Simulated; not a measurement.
Reactions of C$_{2}$H$_{4}$F$_{2}$OSi (`C[Si](F)(F)C=O`).

Computed with an electronic-structure code on PBE0-D4/def2-TZVP structures; ΔE is electronic, products minus reactants. CBS: MP2 limit from def2 TZ/QZ plus the TZ coupled-cluster correction, frozen cores. This one scheme is used for every species. Elements past krypton have def2 core potentials. For Ge, Sn, Te outer-core shells are correlated without core-valence functions, which leaves a few kJ/mol of doubt a bond. Scalar relativity is left out up to krypton. One conformer a species, not always the lowest.

Order these by ΔE at CCSD(T)/CBS, lowest first. (An estimate is asked.)
A. `C[Si](F)(F)C=O` + H₂Te → `O=C[TeH]` + `C[SiH](F)F`
B. `C[Si](F)(F)C=O` + `[CH3][SnH2][O][AlH2]` → `C[Si](F)(F)[O][AlH2]` + `[CH3][SnH2][CH]=O`
C. `C[Si](F)(F)C=O` + `C#C[SiH3]` → `O=C[Si](F)(F)[SiH3]` + `C#CC`
D. `C[Si](F)(F)C=O` + `C[NH][GeH2][CH3]` → `[CH3][GeH2][NH][Si](C)(F)F` + `CC=O`
E. `C[Si](F)(F)C=O` + `C[Si](C)(C)C` → `C[Si](C)(C)C[Si](C)(F)F` + `C=O`
F. `C[Si](F)(F)C=O` + `OC[SiH2]O` → `O=CO[SiH2]CO` + `C[SiH](F)F`
G. `C[Si](F)(F)C=O` + `[SnH4]` → `C[Si](F)(F)[SnH3]` + `C=O`

D (-1.95 eV), B (-1.09 eV), F (-0.53 eV), E (-0.44 eV), G (-0.35 eV), A (-0.19 eV), C (+0.83 eV).

Largest T1 diagnostic: 0.016, for `O=C[TeH]`.

Wall-clock times of runs on species here: PBE0-D4/def2-TZVP vibrational analysis (11 runs), 1.5 s to 3.3 min each. They ran on 2 to 4 threads of various AMD EPYC and Arm Neoverse processors (where recorded), plus one NVIDIA H100 GPU for one of the runs. Some shared hosts and GPUs; development build.
